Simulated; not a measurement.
Values are calculated unless marked as measured or tabulated.
The actinium ion Ac2+, 87 electrons, occupied as [Rn] 7s1. Level of theory: scalar-relativistic Kohn-Sham, r2SCAN, spin-polarised, spherical densities, finite nucleus; open shells are filled with parallel spins first (spin-orbit coupling, left out, can overturn this in heavy ions); meta-GGA in the generalised Kohn-Sham scheme; Fermi nuclear charge, rms radius 5.6697 fm; hard spherical wall at 12 bohr (a radial shooting solver on a logarithmic mesh with Libxc functionals).

Unscreened Slater integrals over Kohn-Sham orbitals (eV). They are taken over the spin-up orbitals. Empty in this configuration: 6d.

integral     value
F0(7s,7s)   6.5754
F0(7s,6p)   7.8948
G1(7s,6p)  0.86854
F0(7s,6s)   8.1093
G0(7s,6s)  0.39990
F0(7s,5d)   8.5010
G2(7s,5d)  0.36417
F0(7s,6d)   7.2048
G2(7s,6d)   2.7146
F0(6p,6p)   12.558
F2(6p,6p)   6.8686
F0(6p,6s)   13.662
G1(6p,6s)   8.6086
F0(6p,5d)   15.315
F2(6p,5d)   5.1300
G1(6p,5d)   1.6091
G3(6p,5d)   1.5092
F0(6p,6d)   9.7278
F2(6p,6d)   4.5641
G1(6p,6d)   4.8534
G3(6p,6d)   3.0506
F0(6s,6s)   15.271
F0(6s,5d)   17.983
G2(6s,5d)   3.2126
F0(6s,6d)   10.129
G2(6s,6d)   2.3699
F0(5d,5d)   25.474
F2(5d,5d)   13.503
F4(5d,5d)   9.1669
F0(5d,6d)   10.724
F2(5d,6d)   2.3200
F4(5d,6d)  0.98711
G0(5d,6d)  0.43340
G2(5d,6d)  0.56354
G4(5d,6d)  0.47926
F0(6d,6d)   8.3500
F2(6d,6d)   4.4482
F4(6d,6d)   2.9713

The run behind this took 0.27 s of wall time on one thread (processor not recorded).
